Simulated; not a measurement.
Results of a calculation; reference values are marked as such.
All-electron atom: U XXXII in [Kr] 4d10 4f14 5s1.

Code: a radial shooting solver on a logarithmic mesh with Libxc functionals. Model: non-relativistic Kohn-Sham, LDA (Slater exchange, Perdew-Wang correlation), spin-unpolarised, spherical densities, point nucleus; relativity is left out, which matters for an element this heavy.

Energy parts (eV):
total: -686593.87
kinetic: 686439.64
electron-nucleus: -1573170.48
Hartree: 210764.41
exchange-correlation: -10627.43

Orbitals (lengths in bohr, moments of r in powers of bohr; r(90%) holds 90 % of the orbital's charge):
orbital  occ.  eigenvalue (eV)       <r^4>      <r>  r(90%)      <r^2>
1s          2        -101295.7   3.283e-07  0.01644  0.0292  0.0003612
2s          2        -18296.84  0.00005128  0.06879   0.105   0.005542
2p          6        -17737.75  0.00003175  0.05799  0.0935   0.004067
3s          2        -5247.320    0.001641   0.1711   0.249    0.03332
3p          6        -4973.211    0.001421   0.1622   0.241    0.03037
3d         10        -4460.517   0.0009043   0.1404   0.216    0.02294
4s          2        -1933.662     0.03022   0.3614   0.513     0.1467
4p          6        -1806.576     0.03072   0.3600   0.516     0.1465
4d         10        -1569.645     0.03093   0.3541   0.520     0.1435
4f         14        -1242.125     0.02851   0.3358   0.513     0.1302
5s          1        -976.8107      0.3382   0.6720   0.932     0.5022
5p          0        -920.8869      0.3682   0.6841   0.953     0.5220
6s          0        -595.6386       2.200    1.079    1.48      1.294

The highest occupied level is 5s at -976.81 eV. Virial ratio -V/T = 2.00022. The density falls to 0.001 e/bohr^3 at r = 1.33 bohr. Summed over all electrons, <r^2> = 5.447 bohr^2, which gives a Langevin (diamagnetic) susceptibility term of -4.31 x 10^-6 cm^3/mol.

Cost: the calculation behind this took 0.12 s of wall time on one thread (processor not recorded).
